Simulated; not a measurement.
Task: Neutral radium, [Rn] 7s2. Calculated with a radial shooting solver on a logarithmic mesh with Libxc functionals: non-relativistic Kohn-Sham, exchange-only PBE, spin-polarised, spherical densities, point nucleus. Every spin shell is full or empty, so the densities are truly spherical. Functionals are evaluated on that one density, not self-consistently. Rank these exchange functionals by their error against the exact value of the orbitals, and give that value: LDA, PBEsol, revPBE, PW91, WC, EV93, APBE, TPSS, SCAN, r2SCAN, TASK, MVS.

Result: Exact: -401.248 hartree. From best to worst, with 100 (|E| - |E exact|)/|E exact| (equal figures are ties): SCAN 0.00, PW91 +0.01, MVS +0.02, APBE +0.19, r2SCAN -0.24, revPBE -0.30, TPSS -0.49, EV93 -0.58, WC -0.63, PBEsol -1.77, TASK -1.80, LDA -3.69.

The calculation behind this needed 0.22 s (wall time) on one thread (processor not recorded).
